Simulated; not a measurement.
Values are calculated unless marked as measured or tabulated.
Neutral francium inside a hard spherical wall (all orbitals vanish at R), configuration held at [Rn] 7s1 and not refilled when levels cross. Level of theory: scalar-relativistic Kohn-Sham, PBE, spin-polarised, spherical densities, point nucleus; open shells are filled with parallel spins first (spin-orbit coupling, left out, can overturn this in heavy ions) (a radial shooting solver on a logarithmic mesh with Libxc functionals). Eigenvalues in eV for spin up, with the zero of energy where the potential of the charges vanishes at infinity; a dash marks a level that is unbound or too diffuse for the functional's potential to be trusted. A positive occupied level is held by the wall or, in an anion where self-interaction has pushed it up, behind a barrier. The pressure on the wall is -dE/dV.

R (bohr)	E (hartree)	kinetic (hartree)	e(5d)	e(6s)	e(6p)	e(7s)	e(7p, empty)	e(6d, empty)	pressure (GPa)
free	-24258.6047	27953.893	-57.583	-28.429	-12.216	-2.356	-0.725	-0.359	0
20	-24258.6047	27953.893	-57.582	-28.428	-12.215	-2.355	-0.715	-0.350	< 0.0001
15	-24258.6045	27953.895	-57.560	-28.406	-12.194	-2.339	-0.615	-0.286	0.00149
12	-24258.6030	27953.907	-57.452	-28.300	-12.092	-2.248	-0.302	-0.107	0.0200
6	-24258.4706	27954.503	-55.392	-26.384	-10.341	1.920	7.681	3.243	7.60
3.5	-24256.3669	27963.398	-42.795	-15.981	1.395	37.986	56.436	23.553	616
2.5	-24247.2438	27997.158	-18.723	10.976	36.766	133.85	169.33	76.595	7890

Time and hardware: 7 timed runs behind this took 0.36 to 0.43 s of wall time each (median 0.38 s), on one thread (processor not recorded).
